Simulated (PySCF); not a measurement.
C9H10O2.
Bonds: C1–O2, O2–C3, C3–C4 (aromatic), C4–C5 (aromatic), C5–C6 (aromatic), C6–C7, C7–C8, C7–O9 (double), C6–C10 (aromatic), C10–C11 (aromatic), C3–C11 (aromatic). Hydrogens: H12, H13, H14 on C1; H15 on C4; H16 on C5; H17, H18, H19 on C8; H20 on C10; H21 on C11.

The same species was optimised twice, with GFN2-xTB and with PBE0-D3(BJ)/def2-SVP (PySCF), and the same property calculations (PySCF, gas phase) were run on both structures.

| coordinate | GFN2-xTB | PBE0-D3(BJ)/def2-SVP | change |
| --- | --- | --- | --- |
| O2–C3 (Å) | 1.355 | 1.343 | -0.012 |
| C6–C7 (Å) | 1.480 | 1.490 | +0.010 |
| C10–C11 (Å) | 1.379 | 1.389 | +0.010 |
| C3–C11 (Å) | 1.393 | 1.403 | +0.010 |
| C4–C5 (Å) | 1.376 | 1.385 | +0.009 |
| C1–O2 (Å) | 1.409 | 1.402 | -0.007 |
| C5–C6 (Å) | 1.397 | 1.404 | +0.007 |
| C6–C10 (Å) | 1.395 | 1.399 | +0.004 |
| C3–C4 (Å) | 1.399 | 1.403 | +0.004 |
| C7=O9 (Å) | 1.213 | 1.213 | 0.000 |
| C7–C8 (Å) | 1.510 | 1.510 | 0.000 |
| C6–C7–C8 (°) | 117.2 | 118.5 | +1.3 |
| O2–C3–C11 (°) | 125.1 | 124.3 | -0.8 |
| C6–C7–O9 (°) | 121.5 | 120.8 | -0.7 |
| C3–C4–C5 (°) | 120.9 | 120.2 | -0.7 |
| C8–C7–O9 (°) | 121.3 | 120.7 | -0.6 |
| C5–C6–C7 (°) | 124.0 | 123.5 | -0.5 |
| C4–C3–C11 (°) | 119.1 | 119.6 | +0.5 |
| C7–C6–C10 (°) | 117.8 | 118.2 | +0.4 |
| C1–O2–C3–C4 (°) | 180 | 180 | 0 |
| C5–C6–C7–C8 (°) | 0 | 1 | +1 |

Rotational constants: A = 3367, B = 574.6, C = 493.9 MHz (GFN2-xTB) against A = 3345, B = 571.8, C = 491.4 MHz (PBE0-D3(BJ)/def2-SVP). Point groups within 0.08 Å: Cs and Cs. Atoms that the bonding makes alike are paired by their places after alignment.

On the GFN2-xTB structure: HOMO (eV) -6.79 [PBE0/pcSseg-1]; LUMO (eV) -1.35 [PBE0/pcSseg-1]; dipole (D) 3.32 [PBE0/pcSseg-1]; GIAO shielding of C1 (ppm) 130.8 [PBE0/pcSseg-1]; GIAO shielding of O2 (ppm) 219.5 [PBE0/pcSseg-1]; GIAO shielding of C3 (ppm) 16.4 [PBE0/pcSseg-1]; GIAO shielding of C4/C11 (mean) (ppm) 69.4 [PBE0/pcSseg-1]; GIAO shielding of C5/C10 (mean) (ppm) 49.8 [PBE0/pcSseg-1]; GIAO shielding of C6 (ppm) 53.8 [PBE0/pcSseg-1]; GIAO shielding of C7 (ppm) -11.3 [PBE0/pcSseg-1]; GIAO shielding of C8 (ppm) 158.6 [PBE0/pcSseg-1].

Task: What do these properties become on the PBE0-D3(BJ)/def2-SVP structure?

Result: 
| property | level | on GFN2-xTB | on PBE0-D3(BJ)/def2-SVP | change |
| --- | --- | --- | --- | --- |
| HOMO (eV) | PBE0/pcSseg-1 | -6.79 | -6.76 | +0.03 |
| LUMO (eV) | PBE0/pcSseg-1 | -1.35 | -1.34 | +0.01 |
| dipole (D) | PBE0/pcSseg-1 | 3.32 | 3.32 | 0.00 |
| energy, GFN2-xTB geometry as zero (kcal/mol) | PBE0/pcSseg-1 | 0.0 | -0.2 | -0.2 |
| GIAO shielding of C1 (ppm) | PBE0/pcSseg-1 | 130.8 | 130.2 | -0.6 |
| GIAO shielding of O2 (ppm) | PBE0/pcSseg-1 | 219.5 | 220.2 | +0.7 |
| GIAO shielding of C3 (ppm) | PBE0/pcSseg-1 | 16.4 | 16.5 | +0.1 |
| GIAO shielding of C4/C11 (mean) (ppm) | PBE0/pcSseg-1 | 69.4 | 67.9 | -1.5 |
| GIAO shielding of C5/C10 (mean) (ppm) | PBE0/pcSseg-1 | 49.8 | 47.7 | -2.1 |
| GIAO shielding of C6 (ppm) | PBE0/pcSseg-1 | 53.8 | 52.1 | -1.7 |
| GIAO shielding of C7 (ppm) | PBE0/pcSseg-1 | -11.3 | -11.6 | -0.3 |
| GIAO shielding of C8 (ppm) | PBE0/pcSseg-1 | 158.6 | 157.1 | -1.5 |

The heavy atoms differ by 0.014 Å rms after alignment. Among bonds between heavy atoms O2–C3 changes most (-0.012 Å). Changes are differences of the printed values. Neither structure is proved a minimum here.

Shape of the structure used: `[CH3:1][O:2][c:3]1[cH:4][cH:5][c:6]([C:7]([CH3:8])=[O:9])[cH:10][cH:11]1`: C1–O2–C3–C4 180°, C5–C6–C7–C8 1°.

Wall times with 21 atoms in the input: PBE0/pcSseg-1 NMR shielding (2 runs), 26 to 49 s each on 1 to 2 threads; PBE0-D3(BJ)/def2-SVP geometry optimisation, 73 s on 2 threads. They ran on Intel Xeon 6975P-C (where recorded). The times give a sense of scale, and aren't a controlled comparison. Some hosts were shared, so the times are rough.
